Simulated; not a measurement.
The numbers below are computed, except where a source is named.
Task: Successive ionisation energies (eV) of one element, from differences of total energies of ions in their ground configurations, starting at charge 24: 723.26, 753.65, 793.82, 825.10, 856.46, 1004.2, 1042.1, 1227.2, 1288.2, 1350.1, 1412.9, 1476.6, 1541.2, 1606.5, 1695.1, 1763.9, 1833.5, 1903.9, 1975.1, 2047.1, 2119.9, 2508.6. Code: a radial shooting solver on a logarithmic mesh with Libxc functionals. Model: scalar-relativistic Kohn-Sham, SCAN, spin-polarised, spherical densities, finite nucleus; open shells are filled with parallel spins first (spin-orbit coupling, left out, can overturn this in heavy ions); meta-GGA in the generalised Kohn-Sham scheme; Fermi nuclear charge, rms radius 5.6995 fm. Which element is it?

Result: Protactinium (Z = 91). The first species listed is Pa24+ in [Kr] 4d10 4f14 5s2 5p5, the last Pa45+ in [Kr] 4d10.

Time and hardware: 23 timed runs behind this needed 0.15 to 0.22 s of wall time each (median 0.18 s), on one thread (processor not recorded).
